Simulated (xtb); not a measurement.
Here is a job for xtb.
```
$ xtb mol.xyz --gfn 0 --chrg 1 --uhf 3 --json

# file mol.xyz
9

C      1.42745564    -0.35252996     0.80410118
Se     0.01857231     0.17766848    -0.43947715
C     -1.49174355    -0.26246801     0.71714532
H      1.32047632    -1.40944573     1.03668694
H      2.38153568    -0.17314924     0.31701118
H      1.35160354     0.24752203     1.70786870
H     -1.46408325    -1.32353763     0.95374167
H     -2.40230747    -0.02556005     0.17451211
H     -1.43295603     0.33343014     1.62492343
```

**Question.** Estimate the total energy that GFN0-xTB in xtb returns for this input.

**Answer.** -8.8631 Eh

**Question.** What partial charges in atom order does GFN0-xTB give?

**Answer.** C1 -0.32, Se2 0.12, C3 -0.32, H4 0.24, H5 0.27, H6 0.24, H7 0.24, H8 0.27, H9 0.24
